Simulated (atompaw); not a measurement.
**Sc: PAW (atompaw) pseudisation with PBE, scalar-relativistic reference atom.**

- Element: scandium
- Generator: atompaw 4.2.0.5
- Type: PAW
- Functional: PBE
- Relativity: scalar-relativistic
- Frozen core: [Ne]
- Valence charge: 11
- Reference configuration: 3s2 3p6 3d1 4s1 4p0 (charge +1)
- Partial waves: 3s (bound); 4s (bound); 3p (bound); 4p (bound, empty); 3d (bound); 3d channel at 0.05 Ry
- Local potential: vpsmatchnc scheme with l = 3 at 0 Ry, radius 1.25 bohr
- Core correction: smooth core density matched at 1.35 bohr
- Augmentation charge: sinc compensation charge, radius 1.75 bohr; PAW radius 1.85 bohr; waves and projectors: bloechl

All-electron outer shells of the reference configuration (PBE, scalar-relativistic, ld1.x):

| shell | level (eV) | outermost node (bohr) | outermost maximum (bohr) |
| --- | --- | --- | --- |
| 2p | -395.28 | – | 0.23 |
| 3s | -62.04 | 0.42 | 0.92 |
| 3p | -40.62 | 0.39 | 0.97 |
| 3d | -9.97 | – | 1.10 |
| 4s | -9.73 | 1.32 | 2.91 |
| 4p | -6.32 | 1.47 | 3.55 |

What the tests gave:

| Quantity | Value |
| --- | --- |
| Cutoffs needed | 140 Ry and 180 Ry (the cutoffs (Ry, on a coarse ladder) from which the occupation-weighted sum of valence levels, in a spherical-Bessel basis at the reference potential, stays within 10 and 1 mRy of its value at 400 Ry) |
| Ghost test | no extra level below or beside the all-electron valence levels (s, p, d, f tested) (spherical-Bessel basis up to 400 Ry, 20 bohr box) |
| Lowest eigenvalue of the overlap operator | 0.02 (d channel) |
| Overlap eigenvalues printed by atompaw (projector basis) | 0.024, 0.0451, 0.347, 0.969, 1.25, 4.9 |
| Warning | the pseudo core plus compensation charge is negative at some radii, so no UPF file was written |
| Share of each valence orbital outside the PAW sphere | 3s 4 %, 4s 93 %, 3p 9 %, 4p 96 %, 3d 35 % |

Generation and tests took about 1.5 s on one core of a shared server CPU.
